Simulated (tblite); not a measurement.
Compound: C6H6O3Se.
Atom-mapped SMILES: `[O:1]=[CH:2][C:3](=[O:4])[C@H:5]1[CH:6]=[CH:7][O:8][CH2:9][Se:10]1` (hydrogens: H11 on C2; H12 on C5; H13 on C6; H14 on C7; H15, H16 on C9)

Computed with GFN2-xTB (tblite), gas phase: L-BFGS steps from a force-field or distance-geometry start until the largest atomic force falls under 0.01 eV/Å.

Step 22: E = -848.7428 eV
```
atom  x, y, z in Å  |  force x, y, z in eV/Å
O1      2.7536    1.2888    0.7056    0.070   0.022   0.009
C2      2.8961    0.1191    0.4862   -0.071  -0.176   0.042
C3      1.7588   -0.7782    0.0141    0.035  -0.099  -0.110
O4      1.8948   -1.9777   -0.0200   -0.044   0.083   0.038
C5      0.5016   -0.0513   -0.3658    0.057  -0.009  -0.043
C6     -0.5904   -0.9437   -0.8324    0.060   0.066  -0.013
C7     -1.8483   -0.5294   -0.9074   -0.034  -0.061  -0.001
O8     -2.2723    0.7107   -0.5145    0.064   0.001  -0.077
C9     -1.9539    1.1371    0.7699   -0.040  -0.034  -0.076
Se10   -0.0154    1.0209    1.2702   -0.048   0.068   0.031
H11     3.8478   -0.4283    0.6361   -0.089   0.142  -0.027
H12     0.7058    0.7386   -1.0989    0.103  -0.049  -0.007
H13    -0.3112   -1.9400   -1.1456   -0.018   0.096   0.084
H14    -2.6323   -1.1356   -1.3403   -0.069   0.007   0.031
H15    -2.5246    0.5813    1.5217    0.031  -0.064   0.051
H16    -2.2177    2.1966    0.8096   -0.007   0.005   0.069
```

Step 23: E = -848.7466 eV
```
atom  x, y, z in Å  |  force x, y, z in eV/Å
O1      2.7382    1.2850    0.7102    0.089   0.102   0.028
C2      2.8906    0.1175    0.4867   -0.026  -0.122   0.030
C3      1.7612   -0.7802    0.0118   -0.017  -0.150  -0.082
O4      1.8960   -1.9799   -0.0119   -0.044   0.021   0.016
C5      0.5064   -0.0551   -0.3717   -0.028   0.042   0.002
C6     -0.5918   -0.9430   -0.8305    0.064   0.045  -0.032
C7     -1.8491   -0.5264   -0.9069   -0.040  -0.047  -0.029
O8     -2.2694    0.7170   -0.5163    0.069  -0.027  -0.064
C9     -1.9542    1.1348    0.7710    0.012  -0.022  -0.068
Se10   -0.0103    1.0276    1.2620   -0.054   0.054   0.017
H11     3.8469   -0.4182    0.6350   -0.055   0.097  -0.017
H12     0.7104    0.7300   -1.1080    0.108  -0.014  -0.026
H13    -0.3104   -1.9397   -1.1393   -0.046   0.070   0.068
H14    -2.6366   -1.1269   -1.3436   -0.033   0.003   0.055
H15    -2.5201    0.5721    1.5217    0.037  -0.054   0.029
H16    -2.2155    2.1943    0.8183   -0.035   0.003   0.073
```

Step 24: E = -848.7493 eV
```
atom  x, y, z in Å  |  force x, y, z in eV/Å
O1      2.7298    1.2829    0.7139    0.073   0.109   0.031
C2      2.8857    0.1159    0.4879    0.005  -0.027   0.009
C3      1.7624   -0.7829    0.0089   -0.057  -0.119  -0.020
O4      1.8961   -1.9822   -0.0060   -0.039  -0.048  -0.008
C5      0.5095   -0.0573   -0.3755   -0.072   0.071   0.026
C6     -0.5921   -0.9414   -0.8301    0.034   0.025  -0.040
C7     -1.8496   -0.5252   -0.9072   -0.031  -0.014  -0.037
O8     -2.2663    0.7206   -0.5187    0.054  -0.019  -0.041
C9     -1.9540    1.1328    0.7706    0.035  -0.011  -0.035
Se10   -0.0076    1.0334    1.2570   -0.043   0.035  -0.009
H11     3.8452   -0.4090    0.6338   -0.001   0.030  -0.003
H12     0.7154    0.7234   -1.1145    0.107   0.018  -0.037
H13    -0.3111   -1.9384   -1.1340   -0.046   0.023   0.047
H14    -2.6406   -1.1208   -1.3449   -0.009  -0.014   0.064
H15    -2.5156    0.5649    1.5219    0.043  -0.043  -0.006
H16    -2.2147    2.1924    0.8255   -0.053  -0.014   0.060
```

Step 25: E = -848.7515 eV
```
atom  x, y, z in Å  |  force x, y, z in eV/Å
O1      2.7259    1.2823    0.7168    0.044   0.057   0.018
C2      2.8820    0.1149    0.4890    0.018   0.058  -0.007
C3      1.7622   -0.7865    0.0063   -0.073  -0.037   0.049
O4      1.8952   -1.9852   -0.0022   -0.039  -0.084  -0.029
C5      0.5107   -0.0575   -0.3778   -0.065   0.067   0.025
C6     -0.5920   -0.9394   -0.8307   -0.007   0.011  -0.040
C7     -1.8501   -0.5248   -0.9081   -0.011   0.019  -0.031
O8     -2.2632    0.7227   -0.5214    0.030   0.011  -0.018
C9     -1.9534    1.1311    0.7695    0.036  -0.002   0.001
Se10   -0.0067    1.0383    1.2537   -0.021   0.020  -0.032
H11     3.8438   -0.4018    0.6329    0.040  -0.027   0.007
H12     0.7213    0.7191   -1.1195    0.096   0.034  -0.031
H13    -0.3123   -1.9370   -1.1292   -0.034  -0.023   0.025
H14    -2.6442   -1.1169   -1.3443    0.002  -0.036   0.061
H15    -2.5114    0.5590    1.5217    0.046  -0.035  -0.039
H16    -2.2152    2.1906    0.8318   -0.062  -0.033   0.041
```

**Question.** Estimate the geometry and energy of step 26. (The exact step hangs on the optimiser's Hessian estimate; all steps are aligned on step 25, rigid shifts and turns removed.)

**Answer.** E = -848.7534 eV, largest force 0.133 eV/Å
```
atom  x, y, z in Å  |  force x, y, z in eV/Å
O1      2.7242    1.2826    0.7191    0.014  -0.012  -0.003
C2      2.8794    0.1146    0.4896    0.023   0.100  -0.010
C3      1.7607   -0.7904    0.0048   -0.063   0.055   0.104
O4      1.8934   -1.9888    0.0001   -0.046  -0.072  -0.041
C5      0.5109   -0.0559   -0.3793   -0.027   0.038   0.007
C6     -0.5919   -0.9368   -0.8320   -0.039   0.003  -0.034
C7     -1.8507   -0.5244   -0.9092    0.010   0.044  -0.020
O8     -2.2605    0.7246   -0.5242    0.005   0.044   0.000
C9     -1.9529    1.1296    0.7683    0.026   0.004   0.026
Se10   -0.0070    1.0426    1.2505    0.008   0.014  -0.044
H11     3.8432   -0.3969    0.6323    0.053  -0.060   0.008
H12     0.7289    0.7169   -1.1238    0.075   0.030  -0.011
H13    -0.3131   -1.9355   -1.1240   -0.022  -0.054   0.007
H14    -2.6472   -1.1149   -1.3417    0.004  -0.055   0.052
H15    -2.5078    0.5533    1.5206    0.046  -0.033  -0.061
H16    -2.2171    2.1884    0.8375   -0.067  -0.047   0.022
```

The energy changes by -0.0019 eV. The first-order estimate −F·Δx gives -0.0026 eV and the mean of the old and new forces, exact on a quadratic surface, -0.0019 eV. The step makes an angle of 61° with the force vector and moves no atom by more than 0.009 Å.

The cost below is that of the whole relaxation. Time: 1.0 s wall. Hardware: Arm Neoverse V2, one thread, on a shared host.
